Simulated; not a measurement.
The numbers below are computed, except where a source is named.
All-electron atom: the plutonium ion Pu43+ in [Kr] 4d10 4f5 (the NIST ground configuration). Level of theory: scalar-relativistic Kohn-Sham, BLYP, spin-polarised, spherical densities, finite nucleus; open shells are filled with parallel spins first (spin-orbit coupling, left out, can overturn this in heavy ions); Fermi nuclear charge, rms radius 5.8948 fm (a radial shooting solver on a logarithmic mesh with Libxc functionals).

Unscreened Slater integrals over Kohn-Sham orbitals (hartree). They are taken over the spin-up orbitals.

\begin{tabular}{lr}
integral & value \\ \hline
F0(4f,4f) & 3.0435 \\
F2(4f,4f) & 1.6277 \\
F4(4f,4f) & 1.0663 \\
F6(4f,4f) & 0.78157 \\
F0(4f,4d) & 2.8972 \\
F2(4f,4d) & 1.4443 \\
F4(4f,4d) & 0.93806 \\
G1(4f,4d) & 1.4765 \\
G3(4f,4d) & 1.0211 \\
G5(4f,4d) & 0.75102 \\
F0(4f,4p) & 2.9092 \\
F2(4f,4p) & 1.4697 \\
G2(4f,4p) & 1.1660 \\
G4(4f,4p) & 0.85633 \\
F0(4f,4s) & 3.0096 \\
G3(4f,4s) & 1.0755 \\
F0(4d,4d) & 2.8188 \\
F2(4d,4d) & 1.4363 \\
F4(4d,4d) & 0.97677 \\
F0(4d,4p) & 2.8264 \\
F2(4d,4p) & 1.4479 \\
G1(4d,4p) & 1.8077 \\
G3(4d,4p) & 1.1549 \\
F0(4d,4s) & 2.9094 \\
G2(4d,4s) & 1.4502 \\
F0(4p,4p) & 2.8415 \\
F2(4p,4p) & 1.4787 \\
F0(4p,4s) & 2.9238 \\
G1(4p,4s) & 1.9549 \\
F0(4s,4s) & 3.0176 \\
\end{tabular}

Derived for the open shells (J is the average intra-shell exchange parameter used in DFT+U). 4f: F4/F2 = 0.655, F6/F2 = 0.480, J = (286 F2 + 195 F4 + 250 F6)/6435 = 0.1350 hartree.

The run behind this took 0.22 s (wall time) on one thread (processor not recorded).
